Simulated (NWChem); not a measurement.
System: AlH₄OF; SMILES of its parts O.[F][AlH2]

Input file for NWChem:

```
start job
memory heap 200 mb stack 900 mb global 1100 mb
geometry units angstroms noautoz
  Al     0.691948    -0.216449     0.036932
  H      1.450695    -0.322727     1.425106
  H      1.431286     0.044885    -1.352358
  F     -0.770281    -1.081226    -0.066935
  O     -0.436612     1.450195     0.134685
  H     -1.315806     1.036854     0.080629
  H     -0.361575     2.048397    -0.621035
end
basis spherical
  * library 6-31g*
end
dft
  xc scan
  grid coarse
  iterations 150
  mulliken
end
task dft gradient
```

NWChem printed, in part:

```
             Northwest Computational Chemistry Package (NWChem) 7.3.0
             --------------------------------------------------------

 C1  symmetry detected

                             Geometry "geometry" -> ""
                             -------------------------

 Output coordinates in angstroms (scale by  1.889725989 to convert to a.u.)

  No.       Tag          Charge          X              Y              Z
 ---- ---------------- ---------- -------------- -------------- --------------
    1 Al                  13.0000     0.69140174    -0.28982271     0.00904289
    2 H                    1.0000     1.49915483    -0.35687930     1.37178184
    3 H                    1.0000     1.38423384    -0.11065553    -1.41676412
    4 F                    9.0000    -0.79639888    -1.11629902    -0.00224738
    5 O                    8.0000    -0.38749656     1.41098054     0.07348118
    6 H                    1.0000    -1.27888565     1.02089039     0.07030249
    7 H                    1.0000    -0.32516321     1.97318662    -0.71050083

 Effective nuclear repulsion energy (a.u.)     112.7696185469

                                 NWChem DFT Module
                                 -----------------

 Summary of "ao basis" -> "ao basis" (spherical)
 ------------------------------------------------------------------------------
       Tag                 Description            Shells   Functions and Types
 ---------------- ------------------------------  ------  ---------------------
 Al                          6-31g*                  8       18   4s3p1d
 H                           6-31g*                  2        2   2s
 F                           6-31g*                  6       14   3s2p1d
 O                           6-31g*                  6       14   3s2p1d

            General Information
            -------------------
          SCF calculation type: DFT
          Wavefunction type:  closed shell.
          No. of atoms     :     7
          No. of electrons :    34
           Alpha electrons :    17
            Beta electrons :    17
          Charge           :     0
          Spin multiplicity:     1
          Use of symmetry is: off; symmetry adaption is: off
          Maximum number of iterations: 150
          AO basis - number of functions:    54
                     number of shells:    28
          Convergence on energy requested:  1.00D-06
          Convergence on density requested:  1.00D-05
          Convergence on gradient requested:  5.00D-04

              XC Information
              --------------
                         SCAN Method XC Functional
                  SCAN metaGGA Exchange Functional  1.000
                        SCAN Correlation Potential  1.000

             Grid Information
             ----------------
          Grid used for XC integration:  coarse
          Radial quadrature: Mura-Knowles
          Angular quadrature: Lebedev.
          Tag              B.-S. Rad. Rad. Pts. Rad. Cut. Ang. Pts.
          ---              ---------- --------- --------- ---------
          Al                  1.25       70           8.0       302
          H                   0.35       35           9.0       302
          F                   0.50       35           8.0       302
          O                   0.60       35           8.0       302
          Grid pruning is: on
          Number of quadrature shells:   280
          Spatial weights used:  Erf1

      Superposition of Atomic Density Guess
      -------------------------------------

 Sum of atomic energies:        -417.97826511

      Non-variational initial energy
      ------------------------------

 Total energy =    -418.415233
 1-e energy   =    -804.786922
 2-e energy   =     273.602070
 HOMO         =      -0.353432
 LUMO         =       0.036120

     ---------------------------------------------
      Total Density - Mulliken Population Analysis
     ---------------------------------------------

    Atom       Charge   Shell Charges
 -----------   ------   -------------------------------------------------------
    1 Al  13    12.09   2.00  2.00  5.97  0.76  0.78  0.26  0.18  0.15
    2 H    1     1.17   0.47  0.70
    3 H    1     1.18   0.48  0.71
    4 F    9     9.75   2.00  0.96  3.53  1.02  2.24  0.00
    5 O    8     8.94   2.00  0.91  3.06  0.91  2.05  0.01
    6 H    1     0.44   0.34  0.09
    7 H    1     0.43   0.34  0.09

   convergence    iter        energy       DeltaE   RMS-Dens  Diis-err
 ---------------- ----- ----------------- --------- --------- ---------
 d= 0,ls=0.0,diis     1   -419.8425417620 -5.33D+02  2.30D-02  6.01D-01
 d= 0,ls=0.0,diis     2   -419.7580516293  8.45D-02  1.39D-02  1.72D+00
 d= 0,ls=0.0,diis     3   -419.9071745302 -1.49D-01  1.77D-03  2.32D-02
 d= 0,ls=0.0,diis     4   -419.9084164427 -1.24D-03  8.15D-04  8.26D-03
 d= 0,ls=0.0,diis     5   -419.9091194468 -7.03D-04  1.60D-04  3.47D-04
  Resetting Diis
 d= 0,ls=0.0,diis     6   -419.9091520142 -3.26D-05  1.22D-05  5.71D-07
 d= 0,ls=0.0,diis     7   -419.9091520711 -5.68D-08  7.24D-06  5.77D-08

[...]

                         DFT ENERGY GRADIENTS

    atom               coordinates                        gradient
                 x          y          z           x          y          z
   1 Al      1.306560  -0.547686   0.017089    0.008349   0.004282   0.000584
   2 H       2.832992  -0.674404   2.592292   -0.000581  -0.000208  -0.000026
   3 H       2.615823  -0.209109  -2.677296   -0.000939  -0.000238   0.000294
   4 F      -1.504976  -2.109499  -0.004247   -0.006435  -0.003849  -0.000250
   5 O      -0.732262   2.666367   0.138859   -0.002543  -0.000757  -0.004974
   6 H      -2.416743   1.929203   0.132852    0.003402   0.002922  -0.000102
   7 H      -0.614469   3.728782  -1.342652   -0.001252  -0.002152   0.004474
```

Level: SCAN/6-31G* (spherical d). Geometry: optimised at PBE0/def2-SVP.
